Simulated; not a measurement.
Basis sets compared for fac-MnBr3(THF)3 (C₁₂H₂₄Br₃MnO₃). Total charge 0; quintet. Geometry PBE-D4/def2-SVP. The program on 4 threads of AMD EPYC 7R13 on a shared host and a share (37 GiB) of an NVIDIA H100 80GB HBM3; times are rough, and most runs start from earlier orbitals.

| atom | x (Å) | y (Å) | z (Å) |
| --- | --- | --- | --- |
| Br1 | 2.213 | 2.158 | -1.602 |
| Br2 | -1.297 | 2.329 | -2.433 |
| Br3 | 0.274 | 3.294 | 1.110 |
| C4 | -2.170 | -0.460 | -0.351 |
| C5 | -3.590 | -0.492 | 0.197 |
| C6 | -3.939 | 1.001 | 0.219 |
| C7 | -2.643 | 1.641 | 0.702 |
| C8 | 0.345 | -0.090 | 2.334 |
| C9 | 1.330 | -0.267 | 3.487 |
| C10 | 2.418 | 0.747 | 3.112 |
| C11 | 2.500 | 0.570 | 1.600 |
| C12 | 1.540 | -1.404 | -1.172 |
| C13 | 1.789 | -2.345 | -2.344 |
| C14 | 1.578 | -1.401 | -3.534 |
| C15 | 0.383 | -0.572 | -3.075 |
| Mn16 | 0.164 | 1.538 | -0.595 |
| O17 | -1.578 | 0.733 | 0.245 |
| O18 | 1.156 | 0.216 | 1.174 |
| O19 | 0.490 | -0.505 | -1.619 |
| H20 | -1.536 | -1.322 | -0.072 |
| H21 | -2.161 | -0.335 | -1.455 |
| H22 | -4.266 | -1.094 | -0.441 |
| H23 | -3.608 | -0.920 | 1.221 |
| H24 | -4.167 | 1.355 | -0.807 |
| H25 | -4.796 | 1.248 | 0.875 |
| H26 | -2.444 | 2.640 | 0.273 |
| H27 | -2.564 | 1.696 | 1.807 |
| H28 | -0.257 | -0.995 | 2.112 |
| H29 | -0.340 | 0.765 | 2.520 |
| H30 | 0.862 | -0.073 | 4.472 |
| H31 | 1.743 | -1.298 | 3.502 |
| H32 | 2.080 | 1.777 | 3.346 |
| H33 | 3.387 | 0.569 | 3.616 |
| H34 | 2.805 | 1.484 | 1.055 |
| H35 | 3.185 | -0.262 | 1.316 |
| H36 | 1.198 | -1.897 | -0.242 |
| H37 | 2.445 | -0.801 | -0.942 |
| H38 | 2.798 | -2.799 | -2.309 |
| H39 | 1.042 | -3.167 | -2.357 |
| H40 | 2.464 | -0.745 | -3.664 |
| H41 | 1.387 | -1.922 | -4.492 |
| H42 | 0.366 | 0.462 | -3.468 |
| H43 | -0.587 | -1.057 | -3.322 |

Single mean-field runs in def2-SVP, def2-TZVP are fitted with def2-universal-jkfit. At PBE0-D4/def2-SVP, PBE0-D4/def2-TZVP the charge 0 quintet is spin-contaminated (final ⟨S²⟩ up to 6.28, 6.00 for a pure state). No other spin state of charge 0 was run. Another isomer (quintet) lies 0.37 eV lower at PBE0-D4/def2-TZVP; other spin states weren't run for this one.

Binding counts from free atoms (Br doublet, C triplet, Mn sextet, O triplet, H doublet) in the same basis, without a counterpoise term.

```
           level  functions  energy (Eh)  HOMO (eV)  LUMO (eV)  binding per atom (eV)  wall time
 PBE-D4/def2-SVP        457   -9567.2195      -4.64      -4.24                   4.25      7.5 s
PBE0-D4/def2-SVP        457   -9567.5851      -6.30      -4.19                   4.16       10 s
```

(1) Estimate the rows for PBE-D4/def2-TZVP (with forces), PBE0-D4/def2-TZVP.

## Answers

(1) 
```tsv
level	functions	energy (Eh)	HOMO (eV)	LUMO (eV)	binding per atom (eV)	wall time
PBE-D4/def2-TZVP (with forces)	798	-9569.0678	-4.78	-4.36	4.18	12 s
PBE0-D4/def2-TZVP	798	-9569.4165	-6.41	-4.22	4.10	13 s
```
